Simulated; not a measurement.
Ionisation ladder of radon, from Rn to Rn21+. Each ion is in the ground configuration listed by NIST, and IE = E(next ion) - E(this ion). Calculated with a radial shooting solver on a logarithmic mesh with Libxc functionals: scalar-relativistic Kohn-Sham, SCAN, spin-polarised, spherical densities, finite nucleus; open shells are filled with parallel spins first (spin-orbit coupling, left out, can overturn this in heavy ions); meta-GGA in the generalised Kohn-Sham scheme; Fermi nuclear charge, rms radius 5.6915 fm.

species	configuration	E (hartree)	IE, Delta-SCF (eV)	-e(HOMO) (eV)	HOMO	<r> HOMO (bohr)	IE, NIST (eV)	kind	error (eV)
Rn	[Rn]	-23551.0185	11.863	8.054	6p	2.46	10.749	exp.	+1.115
Rn+	[Hg] 6p5	-23550.5825	19.837	15.775	6p down	2.35	19.0	theory	+0.847
Rn2+	[Hg] 6p4	-23549.8535	28.481	24.142	6p down	2.25	29	semi-emp.	-0.919
Rn3+	[Hg] 6p3	-23548.8069	41.133	36.274	6p up	2.14	37	theory	+4.233
Rn4+	[Hg] 6p2	-23547.2953	50.937	46.076	6p up	2.08	53	theory	-1.963
Rn5+	[Hg] 6p1	-23545.4234	61.063	55.951	6p up	2.02	64	theory	-2.937
Rn6+	[Hg]	-23543.1793	90.894	85.354	6s	1.68	88	theory	+2.894
Rn7+	[Xe] 4f14 5d10 6s1	-23539.8390	104.83	99.071	6s up	1.65	102	theory	+2.8
Rn8+	[Xe] 4f14 5d10	-23535.9865	157.32	147.43	5d	1.03	154	theory	+3.3
Rn9+	[Xe] 4f14 5d9	-23530.2052	177.55	167.44	5d down	1.02	174	theory	+3.7
Rn10+	[Xe] 4f14 5d8	-23523.6803	198.22	187.91	5d down	1.000	195	theory	+3.2
Rn11+	[Xe] 4f14 5d7	-23516.3959	219.27	208.80	5d down	0.984	218	theory	+1.3
Rn12+	[Xe] 4f14 5d6	-23508.3381	240.54	230.03	5d down	0.968	240	theory	+0.5
Rn13+	[Xe] 4f14 5d5	-23499.4982	270.84	259.63	5d up	0.953	264	theory	+6.8
Rn14+	[Xe] 4f14 5d4	-23489.5451	293.77	282.40	5d up	0.940	293	theory	+0.8
Rn15+	[Xe] 4f14 5d3	-23478.7493	317.03	305.51	5d up	0.927	317	theory	0.0
Rn16+	[Xe] 4f14 5d2	-23467.0987	340.60	328.95	5d up	0.915	342	theory	-1.4
Rn17+	[Xe] 4f14 5d1	-23454.5819	364.32	352.65	5d up	0.902	367	theory	-2.7
Rn18+	[Xe] 4f14	-23441.1933	487.67	474.87	5p	0.800	488	theory	-0.3
Rn19+	[Kr] 4d10 4f14 5s2 5p5	-23423.2717	514.54	501.12	5p down	0.793	520	theory	-5.5
Rn20+	[Kr] 4d10 4f14 5s2 5p4	-23404.3627	541.42	528.99	5p down	0.784	550	theory	-8.6
Rn21+	[Kr] 4d10 4f14 5s2 5p3	-23384.4660	576.79	563.54	5p up	0.779	580	theory	-3.2

Reference values: NIST Atomic Spectra Database (exp. = measured, semi-emp. = semi-empirical, theory = theoretical value adopted there). Errors are taken from the NIST values before rounding. The ionisation energy per charge of the ion left behind rises most, in proportion, at Rn8+ ([Xe] 4f14 5d10), from 13.104 to 17.480 eV. Open shells are spherical and high-spin; term and fine-structure splittings are not resolved. Spin-orbit splitting is averaged out at the scalar-relativistic level.

Cost: 23 timed runs behind this needed 0.24 to 3.6 s of wall time each (median 0.26 s), on one thread (processor not recorded).
